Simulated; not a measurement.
Reactions of ClFH4N2Si (`N[Si](N)(F)Cl`).

Program: an electronic-structure code. Geometries: PBE0-D4/def2-TZVP. ΔE: electronic, gas phase. CCSD(T)/CBS adds triple-zeta CCSD(T) − MP2 to the extrapolated MP2 energy (def2 sets, frozen cores). This one scheme is used for every species. Elements past krypton have def2 core potentials. For Ga, Ge, Zr outer-core shells are correlated without core-valence functions, which leaves a few kJ/mol of doubt a bond. Scalar relativity is left out up to krypton. One conformer a species, not always the lowest.

Question: Order these by ΔE at CCSD(T)/CBS, lowest first. (Estimate.)
A. `N[Si](N)(F)Cl` + `CO[SiH2][GeH3]` → `CO[Si](N)(F)Cl` + `N[SiH2][GeH3]`
B. `N[Si](N)(F)Cl` + `[CH3][GeH]([SiH3])[Cl]` → `N[Si](F)([SiH3])Cl` + `[CH3][GeH]([NH2])[Cl]`
C. `N[Si](N)(F)Cl` + `F[CH2][GaH][F]` → `N[Si](N)(F)CF` + `[F][GaH][Cl]`
D. `N[Si](N)(F)Cl` + `ClC1CO1` → `N[SiH](N)F` + `ClC1(Cl)CO1`
E. `N[Si](N)(F)Cl` + `CF` → `N[Si](N)(F)CF` + HCl
F. `N[Si](N)(F)Cl` + `CCOBO` → `N[Si](N)(O)F` + `CCOBCl`
G. `N[Si](N)(F)Cl` + `[F][Zr]([F])([F])[Cl]` → `N[Si](F)(Cl)Cl` + `[NH2][Zr]([F])([F])[F]`

Answer: C (-20.1 kJ/mol), A (+2.7 kJ/mol), F (+32.1 kJ/mol), G (+73.9 kJ/mol), B (+83.1 kJ/mol), E (+124.3 kJ/mol), D (+180.1 kJ/mol).

Largest T1 diagnostic: 0.017, for `[F][Zr]([F])([F])[Cl]`.

Wall times of runs on species here (2 to 12 atoms): PBE0-D4/def2-TZVP relaxation (21 runs), 0.65 s to 2.9 min each; PBE0-D4/def2-TZVP vibrational analysis (20 runs), 1.5 s to 5.9 min each. They ran on 2 to 4 threads of various Arm Neoverse and Intel Xeon processors (where recorded). Some hosts were shared, and the program was a development build.
